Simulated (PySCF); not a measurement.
PySCF input file for C4H4N, SMILES C1=C[N]C=C1 (connectivity only; charge and spin as stated), charge -1, multiplicity 1, M06-2X/def2-SVPD. The structure is a stationary point at B3LYP-D3(BJ)/def2-SVPD. The spin state was assumed, not searched. The isomer is the one that the SMILES or the coordinates give; other isomers of the formula were not compared.

```python
import numpy as np
from pyscf import gto, scf, dft, lo
from pyscf.data import radii
from pyscf.prop.polarizability import rks as pol

mol = gto.M(
    atom='''
    C     0.00000000   -0.71124258   -0.95307245
    C    -0.00000000   -1.08357566    0.40445441
    N     0.00000000    0.00000000    1.22835678
    C     0.00000000    1.08357567    0.40445441
    C    -0.00000000    0.71124257   -0.95307246
    H    -0.00000000   -1.37571175   -1.82029776
    H     0.00000000   -2.09886100    0.81275735
    H    -0.00000001    2.09886101    0.81275733
    H    -0.00000001    1.37571175   -1.82029777
    ''',
    basis='def2-SVPD',
    charge=-1,
    spin=0,
    symmetry=True,
    max_memory=1600,
    verbose=4,
)
mf = dft.RKS(mol, xc='m06-2x').density_fit(auxbasis='def2-universal-jkfit')
mf.grids.level = 4
mf.conv_tol = 1e-10
mf.max_cycle = 100
mf.kernel()
mf.analyze()

# [left out here: the lines that compute and print the populations, bond orders and multipoles]
```

Output:

```
PySCF version 2.14.0

[INPUT] verbose = 4
[INPUT] num. atoms = 9
[INPUT] num. electrons = 36
[INPUT] charge = -1
[INPUT] spin (= nelec alpha-beta = 2S) = 0
[INPUT] symmetry True subgroup None
[INPUT] Mole.unit = angstrom
[INPUT] Symbol           X                Y                Z      unit          X                Y                Z       unit  Magmom
[INPUT]  1 C      0.000000000000  -0.711242580000  -0.953072450000 AA    0.000000000000  -1.344053684329  -1.801045907368 Bohr   0.0
[INPUT]  2 C      0.000000000000  -1.083575660000   0.404454410000 AA    0.000000000000  -2.047661232645   0.764308064773 Bohr   0.0
[INPUT]  3 N      0.000000000000   0.000000000000   1.228356780000 AA    0.000000000000   0.000000000000   2.321257897453 Bohr   0.0
[INPUT]  4 C      0.000000000000   1.083575670000   0.404454410000 AA    0.000000000000   2.047661251542   0.764308064773 Bohr   0.0
[INPUT]  5 C      0.000000000000   0.711242570000  -0.953072460000 AA    0.000000000000   1.344053665432  -1.801045926265 Bohr   0.0
[INPUT]  6 H      0.000000000000  -1.375711750000  -1.820297760000 AA    0.000000000000  -2.599718433846  -3.439864231559 Bohr   0.0
[INPUT]  7 H      0.000000000000  -2.098861000000   0.812757350000 AA    0.000000000000  -3.966272463531   1.535888797227 Bohr   0.0
[INPUT]  8 H     -0.000000010000   2.098861010000   0.812757330000 AA   -0.000000018897   3.966272482428   1.535888759433 Bohr   0.0
[INPUT]  9 H     -0.000000010000   1.375711750000  -1.820297770000 AA   -0.000000018897   2.599718433846  -3.439864250457 Bohr   0.0

nuclear repulsion = 150.724655777579
point group symmetry = C2v
symmetry origin: [-1.07984350e-09  5.39921910e-10  3.77945222e-09]
symmetry axis x: [-1.00000000e+00 -1.06075598e-09  3.21145775e-10]
symmetry axis y: [ 1.06075598e-09 -1.00000000e+00  6.38758985e-09]
symmetry axis z: [3.21145768e-10 6.38758982e-09 1.00000000e+00]
num. orbitals of irrep A1 = 50
num. orbitals of irrep A2 = 18
num. orbitals of irrep B1 = 20
num. orbitals of irrep B2 = 44
number of shells = 56
number of NR pGTOs = 190
number of NR cGTOs = 132
basis = def2-SVPD
ecp = {}


[settings echo left out]
init E= -210.192956560416
HOMO (A2) = -0.22922883538409  LUMO (B1) = 0.00841395489937496  gap/eV = 6.46659
cycle= 1 E= -209.285820405357  delta_E= 0.907  |g|= 0.427  |ddm|= 5.26
HOMO (A2) = 0.0165790412049843  LUMO (A1) = 0.207025210287702  gap/eV = 5.18230
cycle= 2 E= -209.289134174378  delta_E= -0.00331  |g|= 0.481  |ddm|= 3.49
HOMO (A2) = -0.0396737075694131  LUMO (A1) = 0.206118975901818  gap/eV = 6.68836
cycle= 3 E= -209.346979942631  delta_E= -0.0578  |g|= 0.0636  |ddm|= 2.26
HOMO (A2) = -0.0485322039304705  LUMO (A1) = 0.205057197652582  gap/eV = 6.90052
cycle= 4 E= -209.34745142758  delta_E= -0.000471  |g|= 0.048  |ddm|= 0.238
HOMO (A2) = -0.0464958867216564  LUMO (A1) = 0.206076586338802  gap/eV = 6.87285
cycle= 5 E= -209.348002760336  delta_E= -0.000551  |g|= 0.00508  |ddm|= 0.128
HOMO (A2) = -0.0461308181333719  LUMO (A1) = 0.205934911620471  gap/eV = 6.85906
cycle= 6 E= -209.348011205049  delta_E= -8.44e-06  |g|= 0.00211  |ddm|= 0.0175
HOMO (A2) = -0.0463155509062184  LUMO (A1) = 0.205945708525481  gap/eV = 6.86438
cycle= 7 E= -209.348012563031  delta_E= -1.36e-06  |g|= 0.000877  |ddm|= 0.00602
HOMO (A2) = -0.0462089948644078  LUMO (A1) = 0.2059483696423  gap/eV = 6.86155
cycle= 8 E= -209.348012810415  delta_E= -2.47e-07  |g|= 0.000139  |ddm|= 0.00362
HOMO (A2) = -0.0462035900885141  LUMO (A1) = 0.205950593812268  gap/eV = 6.86146
cycle= 9 E= -209.348012820962  delta_E= -1.05e-08  |g|= 2.29e-05  |ddm|= 0.000858
HOMO (A2) = -0.0462065934072995  LUMO (A1) = 0.205950024919185  gap/eV = 6.86153
cycle= 10 E= -209.348012821257  delta_E= -2.96e-10  |g|= 4.63e-06  |ddm|= 0.000129
HOMO (A2) = -0.0462067164308659  LUMO (A1) = 0.205950048503671  gap/eV = 6.86154
cycle= 11 E= -209.34801282127  delta_E= -1.28e-11  |g|= 1.06e-06  |ddm|= 2.61e-05
HOMO (A2) = -0.0462066927995212  LUMO (A1) = 0.205950000544443  gap/eV = 6.86153
Extra cycle  E= -209.348012821271  delta_E= -6.25e-13  |g|= 9.56e-07  |ddm|= 6.6e-06
converged SCF energy = -209.348012821271
**** SCF Summaries ****
Total Energy =                        -209.348012821270913
Nuclear Repulsion Energy =             150.724655777578846
One-electron Energy =                 -587.744837352338209
Two-electron Energy =                  227.672168753488421
Two-electron Coulomb Energy =          257.807934714623798
DFT Exchange-Correlation Energy =      -30.135765961135370
HOMO-LUMO gap [eV] =                     6.861533120109381
Wave-function symmetry = A1
occupancy for each irrep:     A1   A2   B1   B2
                               9    1    2    6
**** MO energy ****
MO #1 (A1 #1), energy= -14.5177507151834 occ= 2
MO #2 (B2 #1), energy= -10.3464306647277 occ= 2
MO #3 (A1 #2), energy= -10.3463770283092 occ= 2
MO #4 (A1 #3), energy= -10.3300829073204 occ= 2
MO #5 (B2 #2), energy= -10.3295001369667 occ= 2
MO #6 (A1 #4), energy= -0.810198687881833 occ= 2
[...]
MO #115 (B1 #19), energy= 2.58676290331141 occ= 0
MO #116 (B2 #38), energy= 2.59169563380459 occ= 0
MO #117 (A2 #16), energy= 2.61026132408009 occ= 0
MO #118 (A1 #45), energy= 2.68812751094417 occ= 0
MO #119 (B2 #39), energy= 2.71085151147725 occ= 0
MO #120 (A1 #46), energy= 2.77204643143826 occ= 0
MO #121 (A2 #17), energy= 2.82294190079364 occ= 0
MO #122 (B1 #20), energy= 2.95950420556923 occ= 0
MO #123 (A1 #47), energy= 2.98152974124634 occ= 0
MO #124 (B2 #40), energy= 3.02477208625504 occ= 0
MO #125 (A2 #18), energy= 3.04000315200507 occ= 0
MO #126 (B2 #41), energy= 3.10089950589108 occ= 0
MO #127 (A1 #48), energy= 3.21594726835946 occ= 0
MO #128 (A1 #49), energy= 3.2923373002157 occ= 0
MO #129 (B2 #42), energy= 3.31422237299622 occ= 0
MO #130 (A1 #50), energy= 3.62914486541372 occ= 0
MO #131 (B2 #43), energy= 3.6527890026033 occ= 0
MO #132 (B2 #44), energy= 3.7897254455899 occ= 0
 ** Mulliken pop on meta-lowdin orthogonal AOs  **
 ** Mulliken pop  **
pop of  0 C 1s            1.99992
pop of  0 C 2s            0.97387
pop of  0 C 3s            0.00313
pop of  0 C 4s            0.00051
pop of  0 C 2px           1.17847
pop of  0 C 2py           1.03378
pop of  0 C 2pz           1.05097
pop of  0 C 3px           0.00414
pop of  0 C 3py           0.00383
pop of  0 C 3pz           0.00396
pop of  0 C 3dxy          0.00269
pop of  0 C 3dyz          0.00030
pop of  0 C 3dz^2         0.00103
pop of  0 C 3dxz          0.00143
pop of  0 C 3dx2-y2       0.00128
pop of  0 C 4dxy          0.00213
pop of  0 C 4dyz          0.00120
pop of  0 C 4dz^2         0.00038
pop of  0 C 4dxz          0.00187
pop of  0 C 4dx2-y2       0.00029
pop of  1 C 1s            1.99992
pop of  1 C 2s            0.96153
pop of  1 C 3s            0.00508
pop of  1 C 4s            0.00268
pop of  1 C 2px           1.15000
pop of  1 C 2py           0.99238
pop of  1 C 2pz           0.98293
pop of  1 C 3px           0.00376
pop of  1 C 3py           0.00498
pop of  1 C 3pz           0.00790
pop of  1 C 3dxy          0.00213
pop of  1 C 3dyz          0.00151
pop of  1 C 3dz^2         0.00264
pop of  1 C 3dxz          0.00440
pop of  1 C 3dx2-y2       0.00160
pop of  1 C 4dxy          0.00216
pop of  1 C 4dyz          0.00134
pop of  1 C 4dz^2         0.00090
pop of  1 C 4dxz          0.00175
pop of  1 C 4dx2-y2       0.00042
pop of  2 N 1s            1.99995
pop of  2 N 2s            1.40637
pop of  2 N 3s            0.02055
pop of  2 N 4s            0.00351
pop of  2 N 2px           1.25790
pop of  2 N 2py           1.10545
pop of  2 N 2pz           1.58824
pop of  2 N 3px           0.00343
pop of  2 N 3py           0.00433
pop of  2 N 3pz           0.00750
pop of  2 N 3dxy          0.00140
pop of  2 N 3dyz          0.00293
pop of  2 N 3dz^2         0.00178
pop of  2 N 3dxz          0.00193
pop of  2 N 3dx2-y2       0.00190
pop of  2 N 4dxy          0.00046
pop of  2 N 4dyz          0.00031
pop of  2 N 4dz^2         0.00061
pop of  2 N 4dxz          0.00050
pop of  2 N 4dx2-y2       0.00119
pop of  3 C 1s            1.99992
pop of  3 C 2s            0.96153
pop of  3 C 3s            0.00508
pop of  3 C 4s            0.00268
pop of  3 C 2px           1.15000
pop of  3 C 2py           0.99238
pop of  3 C 2pz           0.98293
pop of  3 C 3px           0.00376
pop of  3 C 3py           0.00498
pop of  3 C 3pz           0.00790
pop of  3 C 3dxy          0.00213
pop of  3 C 3dyz          0.00151
pop of  3 C 3dz^2         0.00264
pop of  3 C 3dxz          0.00440
pop of  3 C 3dx2-y2       0.00160
pop of  3 C 4dxy          0.00216
pop of  3 C 4dyz          0.00134
pop of  3 C 4dz^2         0.00090
pop of  3 C 4dxz          0.00175
pop of  3 C 4dx2-y2       0.00042
pop of  4 C 1s            1.99992
pop of  4 C 2s            0.97387
pop of  4 C 3s            0.00313
pop of  4 C 4s            0.00051
pop of  4 C 2px           1.17847
pop of  4 C 2py           1.03378
pop of  4 C 2pz           1.05097
pop of  4 C 3px           0.00414
pop of  4 C 3py           0.00383
pop of  4 C 3pz           0.00396
pop of  4 C 3dxy          0.00269
pop of  4 C 3dyz          0.00030
pop of  4 C 3dz^2         0.00103
pop of  4 C 3dxz          0.00143
pop of  4 C 3dx2-y2       0.00128
pop of  4 C 4dxy          0.00213
pop of  4 C 4dyz          0.00120
pop of  4 C 4dz^2         0.00038
pop of  4 C 4dxz          0.00187
pop of  4 C 4dx2-y2       0.00029
pop of  5 H 1s            0.93436
pop of  5 H 2s            0.00424
pop of  5 H 2px           0.00378
pop of  5 H 2py           0.00053
pop of  5 H 2pz           0.00073
pop of  5 H 3px           0.00279
pop of  5 H 3py           0.00045
pop of  5 H 3pz           0.00047
pop of  6 H 1s            0.93745
pop of  6 H 2s            0.00459
pop of  6 H 2px           0.00336
pop of  6 H 2py           0.00088
pop of  6 H 2pz           0.00106
pop of  6 H 3px           0.00234
pop of  6 H 3py           0.00146
pop of  6 H 3pz           0.00120
pop of  7 H 1s            0.93745
pop of  7 H 2s            0.00459
pop of  7 H 2px           0.00336
pop of  7 H 2py           0.00088
pop of  7 H 2pz           0.00106
pop of  7 H 3px           0.00234
pop of  7 H 3py           0.00146
pop of  7 H 3pz           0.00120
pop of  8 H 1s            0.93436
pop of  8 H 2s            0.00424
pop of  8 H 2px           0.00378
pop of  8 H 2py           0.00053
pop of  8 H 2pz           0.00073
pop of  8 H 3px           0.00279
pop of  8 H 3py           0.00045
pop of  8 H 3pz           0.00047
 [note: PySCF takes these on meta-Lowdin orbitals]
 ** Mulliken atomic charges  **
charge of    0C =     -0.26518
charge of    1C =     -0.13001
charge of    2N =     -0.41024
charge of    3C =     -0.13001
charge of    4C =     -0.26518
charge of    5H =      0.05265
charge of    6H =      0.04765
charge of    7H =      0.04765
charge of    8H =      0.05265

WARN: System has nonzero charge -1; the dipole moment is origin-dependent.
Location of origin: [0. 0. 0.]

Dipole moment(X, Y, Z, Debye):  0.00000, -0.00000, -1.76317
Mulliken charges [-0.1204  0.4639 -0.8301  0.4639 -0.1204 -0.1503 -0.2781 -0.2781 -0.1503] spin [0. 0. 0. 0. 0. 0. 0. 0. 0.]
lowdin charges [-0.1163 -0.1411 -0.2012 -0.1411 -0.1163 -0.0696 -0.0725 -0.0725 -0.0696] spin [0. 0. 0. 0. 0. 0. 0. 0. 0.]
meta_lowdin charges [-0.2652 -0.13   -0.4102 -0.13   -0.2652  0.0527  0.0477  0.0477  0.0527] spin [0. 0. 0. 0. 0. 0. 0. 0. 0.]
IAO charges [-0.3101 -0.1489 -0.4455 -0.1489 -0.3101  0.0926  0.0891  0.0891  0.0926] spin [0. 0. 0. 0. 0. 0. 0. 0. 0.]
bond order C1-C2: Mayer 1.414, Wiberg (Lowdin) 1.477
bond order C1-N3: Mayer 0.163, Wiberg (Lowdin) 0.392
bond order C2-N3: Mayer 0.978, Wiberg (Lowdin) 1.784
bond order C1-C4: Mayer 0.269, Wiberg (Lowdin) 0.410
bond order C2-C4: Mayer 0.100, Wiberg (Lowdin) 0.458
bond order N3-C4: Mayer 0.978, Wiberg (Lowdin) 1.784
bond order C1-C5: Mayer 1.404, Wiberg (Lowdin) 1.466
bond order C2-C5: Mayer 0.269, Wiberg (Lowdin) 0.410
bond order N3-C5: Mayer 0.163, Wiberg (Lowdin) 0.392
bond order C4-C5: Mayer 1.414, Wiberg (Lowdin) 1.477
bond order C1-H6: Mayer 1.273, Wiberg (Lowdin) 0.964
bond order C2-H6: Mayer -0.015, Wiberg (Lowdin) 0.198
bond order C5-H6: Mayer 0.005, Wiberg (Lowdin) 0.196
bond order C1-H7: Mayer -0.044, Wiberg (Lowdin) 0.204
bond order C2-H7: Mayer 1.064, Wiberg (Lowdin) 0.953
bond order N3-H7: Mayer 0.050, Wiberg (Lowdin) 0.203
bond order N3-H8: Mayer 0.050, Wiberg (Lowdin) 0.203
bond order C4-H8: Mayer 1.064, Wiberg (Lowdin) 0.953
bond order C5-H8: Mayer -0.044, Wiberg (Lowdin) 0.204
bond order C1-H9: Mayer 0.005, Wiberg (Lowdin) 0.196
bond order C4-H9: Mayer -0.015, Wiberg (Lowdin) 0.198
bond order C5-H9: Mayer 1.273, Wiberg (Lowdin) 0.964
dipole / D [ 0.     -0.     -1.7632] traceless quadrupole (Buckingham) / D A [[ 1.4213  0.     -0.    ]
 [ 0.      3.654  -0.    ]
 [-0.     -0.     -5.0753]]
ESP charges [-0.4223  0.1202 -0.6617  0.1202 -0.4223  0.1233  0.0096  0.0096  0.1233]
Isotropic polarizability 61.9560422372
Polarizability anisotropy 27.7780978317
```

Self-consistency was reached.
